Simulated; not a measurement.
All-electron atom: U+ in [Rn] 5f3.5 7s1.5 (fractional occupations, a model configuration).

Calculated with a radial shooting solver on a logarithmic mesh with Libxc functionals: Dirac Kohn-Sham, PBE, spin-unpolarised, spherical densities, finite nucleus; open shells fill j = l - 1/2 first; Fermi nuclear charge, rms radius 5.8571 fm.

Energy parts (eV):
| part | energy |
|---|---|
| total | -763679.77 |
| kinetic | 933777.85 |
| electron-nucleus | -1969014.82 |
| Hartree | 284573.39 |
| exchange-correlation | -13016.18 |

Orbitals (lengths in bohr, moments of r in powers of bohr):
orbital  occ.  eigenvalue (eV)       <r^4>      <r>
1s1/2       2        -115649.7   1.964e-07  0.01366
2s1/2       2        -21604.10  0.00002664  0.05655
2p1/2       2        -20854.98  0.00001520  0.04577
2p3/2       4        -17028.27  0.00002871  0.05599
3s1/2       2        -5456.445   0.0009473   0.1472
3p1/2       2        -5110.700   0.0008020   0.1382
3p3/2       4        -4229.072    0.001275   0.1566
3d3/2       4        -3673.047   0.0008071   0.1351
3d5/2       6        -3494.100   0.0009216   0.1405
4s1/2       2        -1393.023     0.01924   0.3201
4p1/2       2        -1236.242     0.01957   0.3183
4p3/2       4        -1006.432     0.02984   0.3548
4d3/2       4        -754.4626     0.03136   0.3516
4d5/2       6        -712.1781     0.03525   0.3626
4f5/2       6        -381.1179     0.03778   0.3521
4f7/2       8        -370.1048     0.03999   0.3575
5s1/2       2        -312.3050      0.3501   0.6684
5p1/2       2        -251.3540      0.4214   0.6953
5p3/2       4        -197.1262      0.6494   0.7747
5d3/2       4        -107.5352       1.121   0.8698
5d5/2       6         -99.5154       1.278   0.8983
5f5/2     3.5          -8.6429       20.25    1.507
5f7/2       0          -7.8504       24.51    1.563
6s1/2       2         -52.6191       8.690    1.483
6p1/2       2         -35.1956       14.35    1.662
6p3/2       4         -26.5242       24.99    1.902
7s1/2     1.5          -9.2604       383.8    3.802

The highest occupied level is 5f5/2 at -8.643 eV. Summed over all electrons, <r^2> = 80.49 bohr^2, which gives a Langevin (diamagnetic) susceptibility term of -63.8 x 10^-6 cm^3/mol. The density falls to 0.001 e/bohr^3 at r = 4.86 bohr. The electron density at the nucleus is 6.135e+06 e/bohr^3.

Timing: the calculation behind this took 0.21 s of wall time on one thread (processor not recorded).
